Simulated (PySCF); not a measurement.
**Radial density of Rn²⁺ (radon, charge +2)**

UHF, [Xe] 4f14 5d10 6s2 6p4, high-spin 3P determinant. Computed with PySCF 2.14 in aug-cc-pwCVTZ-DK3 (11s10p8d5f1g, 125 functions), with scalar relativity by spin-free X2C-1e.

```csv
r (bohr),4πr²ρ (e/bohr),4πr²(ρα − ρβ)
0.0135,115.4,0.0117
0.0227,110.6,0.0291
0.0382,158.1,0.0289
0.0642,143.4,-0.0091
0.108,146.6,0.0474
0.182,115.3,-0.0012
0.306,107.1,0.1018
0.514,51.97,0.0764
0.865,27.62,0.0612
1.45,8.740,0.6679
2.45,2.758,1.0082
4.12,0.1663,0.0677
6.92,0.0004867,0.0002
```

Densities and radii are taken from the X2C orbitals without a picture-change correction, which distorts them close to the nucleus.

Spin-orbit coupling is strong in this species (close to jj coupling), so the high-spin LS determinant is a model state, not a physical level.

(1) Where is the radial spin density 4πr²(ρα − ρβ) most negative, and why is it negative at all?

Results:

(1) Around r = 0.0642 bohr, down to -0.0091 e/bohr: exchange with the open shell polarises the paired shells in an unrestricted calculation.
